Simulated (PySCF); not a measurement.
## Calculated NMR parameters of C/C=C(\[SiH2]F)C(F)(F)F

```yaml
Formula: C4H6F4Si
SMILES: C/C=C(\[SiH2]F)C(F)(F)F
Point_group_of_the_computed_structure: C1
Degrees_of_unsaturation: 1
Carbon_signals: 4
Proton_signals: 3
```

Atom-mapped SMILES (the numbers label the heavy atoms): `[CH3:1]/[CH:2]=[C:3](\[SiH2:4][F:5])[C:6]([F:7])([F:8])[F:9]`; H(Xn) means a hydrogen on atom n.

- geometry: GFN2-xTB
- PBE0/pcSseg-1 with gauge-including orbitals
- code: PySCF
- equivalent nuclei averaged, one computed conformer, in vacuum, non-relativistic Hamiltonian

Scale: TMS for $^{1}$H, $^{13}$C, $^{29}$Si; CFCl3 for $^{19}$F (reference shieldings calculated alike).

| carbon | δC, type | δH (multiplicity) | HMBC from (2–3 bonds) | span of the C tensor (ppm) |
| --- | --- | --- | --- | --- |
| C1 | 21.8, CH3 | 2.25 (d) | H(C2) | 33 |
| C2 | 159.8, CH | 7.47 (m) | H(Si4), H(C1) | 259 |
| C3 | 132.3, C | – | H(C2), H(Si4), H(C1) | 179 |
| C6 | 133.7, C | – | H(C2), H(Si4) | 9 |

Other nuclei:
```json
{"atoms": "H(Si4)", "nucleus": "$^{1}$H", "environment": "hydrogen on a silicon bonded to C, F", "δ (ppm)": "5.50", "σ (ppm)": "26.22"}
{"atoms": "F7/F8/F9", "nucleus": "$^{19}$F", "environment": "fluorine of a CF3 group", "δ (ppm)": "-77.0", "σ (ppm)": "248.0"}
{"atoms": "F5", "nucleus": "$^{19}$F", "environment": "fluorine bonded to Si", "δ (ppm)": "-222.0", "σ (ppm)": "393.0"}
{"atoms": "Si4", "nucleus": "$^{29}$Si", "environment": "silicon bonded to C, F, 2 H", "δ (ppm)": "-7.8", "σ (ppm)": "357.0"}
```

1. Carbon types of the structure: 2 × C, 1 × CH, 1 × CH3, leaving 2 H on heteroatoms.
2. δC 159.8: alkene CH; the olefinic region.
3. δC 133.7: CF3 carbon; 3 electronegative neighbours deshield it.
4. δC 132.3: fully substituted alkene carbon; an sp2 carbon of a C=C bond.
5. δC 21.8: allylic methyl carbon; a saturated carbon with 1 carbon neighbour and no heteroatom attached.
6. δH 2.25: hydrogen on an allylic methyl carbon; allylic position.

Splittings by $^{19}$F in the carbon and heteronuclear signals aren't shown, as no couplings were computed. Shifts are as computed. Against solution values, carbons near 30 ppm lie about +3 ppm off and those near 130 ppm about +5 ppm. Of 1211 compounds with measured shifts, 218 miss one by over three times the rms of a fit or turn the order of signals round; such compounds aren't used in these exercises. Unscaled 19F shifts against computed CFCl3 carry errors that often reach 10 to 50 ppm. No couplings were computed; multiplicities are counted from neighbouring protons, with m where these are inequivalent, close in shift, in a saturated or five-membered ring or joined by F or P, and br s for small geminal =CH2 splittings.

The PBE0/pcSseg-1 NMR shielding run behind this (15 atoms in its input) took 63 s on one thread (processor not recorded).
